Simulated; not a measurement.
Harmonic frequencies (cm⁻¹) at PBE0-D4/def2-TZVP from the program: 57, 81, 248, 340, 495, 508, 646, 647, 971, 1067, 1604, 2411.

Each molecule was computed in one conformer, which needn't be the lowest.

Which molecule is it?
A. `NBO`
B. `O=C=NB(Cl)Cl`
C. `CBCl`
D. `NB(Cl)Cl`

B.

Wall-clock times of runs on species here: PBE0-D4/def2-TZVP vibrational analysis (4 runs), 52 to 69 s each. They ran on 2 to 4 threads of AMD EPYC 7R13 or Arm Neoverse V2 (where recorded). Some shared hosts; development build.
